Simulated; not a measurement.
An elementary step

Start structure (CH7AlOSi, singlet), relaxed at PBE0-D4/def2-TZVP:

```
11
angstrom
Al -0.3518 0.3065 0.3530
Si 1.3923 -1.4258 0.2258
C -1.0792 1.2427 -1.1866
H -0.2897 1.7436 -1.7558
O -0.9760 0.7262 1.8795
H 1.7406 -1.9918 1.5617
H 0.9704 -2.5681 -0.6376
H 2.6541 -0.8901 -0.3649
H -1.5660 0.5458 -1.8767
H -1.8146 1.9941 -0.8892
H -0.6801 0.3168 2.6909
```

The step: CH₇AlOSi ([CH3][Al]([OH])[SiH3]) → CH₇AlOSi ([OH][AlH][CH2][SiH3]); bonds formed: Al1–H4, Si2–C3; bonds broken: Al1–Si2, C3–H4. Program: an electronic-structure code. Basis: def2-TZVPP and def2-QZVPP. Cores are frozen in the correlated methods. Extrapolation: Hartree–Fock as exp(−7.88 √X), correlation as X^−2.97. Energies below are by CCSD(T) at an estimated basis limit (MP2 extrapolated from triple and quadruple zeta, plus CCSD(T) − MP2 in triple zeta).

**Question.** What are the electronic barrier and the energy of the step, from the start structure to the end structure? (To be estimated.)

**Answer.** Computed: Barrier 77.14 kcal/mol; step energy -0.69 kcal/mol (downhill); reverse barrier, their difference, 77.83 kcal/mol. Barrier and step energy count from the start structure, the reverse barrier from the end structure.

The saddle point: One imaginary mode of 654i cm⁻¹.
```csv
pair,start (Å),saddle (Å),end (Å)
Al1–H4,2.55,1.77,1.59
Si2–C3,3.90,3.40,1.87
Al1–Si2,2.46,2.68,3.20
C3–H4,1.09,1.94,3.11
```

Zero-point energy (harmonic, PBE0-D4): ZPE is 46.16 kcal/mol at the start and 42.71 kcal/mol at the saddle, so the barrier goes from 77.14 to 73.69 kcal/mol.

T1 diagnostic: at most 0.017. The restricted Hartree–Fock reference is unstable towards an unrestricted one at one or more of these structures. A large double-excitation amplitude points to some diradical character; no triplet was computed.

Labels in which every atom is bracketed show which atoms are joined, not bond orders.

For scale, one of the runs: CCSD(T)/def2-TZVPP, 244 basis functions, launched by `dft run in.yaml --threads 4 --pin off --events-out ev --progress --plain --max-ram 9574MiB`. The run took 81 s on 4 CPU threads of an Arm Neoverse V1 (shared host), with 4.5 GiB of host memory at its peak.
